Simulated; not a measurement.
Results of a calculation; reference values are marked as such.
Ionisation ladder of tellurium, from Te I to Te XXII. Each ion is in the ground configuration listed by NIST, and IE = E(next ion) - E(this ion). Level of theory: Dirac Kohn-Sham, exchange-only PBE, spin-unpolarised, spherical densities, finite nucleus; open shells fill j = l - 1/2 first; Fermi nuclear charge, rms radius 4.7423 fm (a radial shooting solver on a logarithmic mesh with Libxc functionals).

species       configuration  E (hartree)  IE, Delta-SCF (eV)  -e(HOMO) (eV)   HOMO  IE, NIST (eV)    kind  error (eV)
Te I      [Kr] 4d10 5s2 5p4  -6793.84377               8.481          4.809  5p3/2          9.010    exp.      -0.529
Te II     [Kr] 4d10 5s2 5p3  -6793.53210              16.523         12.342  5p3/2           18.6    exp.      -2.077
Te III    [Kr] 4d10 5s2 5p2  -6792.92490              26.596         21.881  5p1/2          27.84    exp.      -1.244
Te IV     [Kr] 4d10 5s2 5p1  -6791.94749              36.473         31.427  5p1/2         37.416    exp.      -0.942
Te V          [Kr] 4d10 5s2  -6790.60713              58.226         52.283  5s1/2             59    exp.      -1.074
Te VI         [Kr] 4d10 5s1  -6788.46735              70.459         64.258  5s1/2             69  theory      +1.359
Te VII            [Kr] 4d10  -6785.87802              122.41         111.56  4d5/2          124.2    exp.        -1.8
Te VIII            [Kr] 4d9  -6781.37946              144.73         133.42  4d5/2            143  theory        +1.7
Te IX              [Kr] 4d8  -6776.06079              167.92         156.18  4d5/2            167  theory        +0.9
Te X               [Kr] 4d7  -6769.88974              191.95         179.80  4d5/2            191  theory        +0.8
Te XI              [Kr] 4d6  -6762.83586              216.76         204.22  4d5/2            215  theory        +1.8
Te XII             [Kr] 4d5  -6754.87014              242.33         229.42  4d5/2            245  theory        -2.7
Te XIII            [Kr] 4d4  -6745.96477              270.75         257.40  4d3/2            272  theory        -1.2
Te XIV             [Kr] 4d3  -6736.01472              297.94         284.23  4d3/2            299  theory        -1.1
Te XV              [Kr] 4d2  -6725.06557              325.81         311.77  4d3/2            328  theory        -2.2
Te XVI             [Kr] 4d1  -6713.09215              354.35         339.97  4d3/2            354  theory        +0.3
Te XVII                [Kr]  -6700.07011              460.90         445.70  4p3/2            461  theory        -0.1
Te XVIII  [Ar] 3d10 4s2 4p5  -6683.13248              491.57         476.16  4p3/2            491  theory        +0.6
Te XIX    [Ar] 3d10 4s2 4p4  -6665.06751              522.65         507.05  4p3/2            522  theory        +0.7
Te XX     [Ar] 3d10 4s2 4p3  -6645.86039              554.10         538.32  4p3/2            555  theory        -0.9
Te XXI    [Ar] 3d10 4s2 4p2  -6625.49754              600.38         584.03  4p1/2            599  theory        +1.4
Te XXII   [Ar] 3d10 4s2 4p1  -6603.43417              633.28         616.77  4p1/2            633  theory        +0.3

Reference values: NIST Atomic Spectra Database (exp. = measured, semi-emp. = semi-empirical, theory = theoretical value adopted there). Errors are taken from the NIST values before rounding. The ionisation energy per charge of the ion left behind rises most, in proportion, at Te VII ([Kr] 4d10), from 11.743 to 17.487 eV. Against the entries that are not theoretical the mean signed error is -4.5 % and the largest -11.2 %. Spin polarisation and multiplet splitting are left out, so open shells lie too high by an amount that depends on their filling.

Beside tabulated values, note that spin-unpolarised runs miss the spin-polarisation part of the exchange energy of open shells.

Cost: 23 timed runs behind this took 0.09 to 0.14 s of wall time each (median 0.11 s), on one thread (processor not recorded).
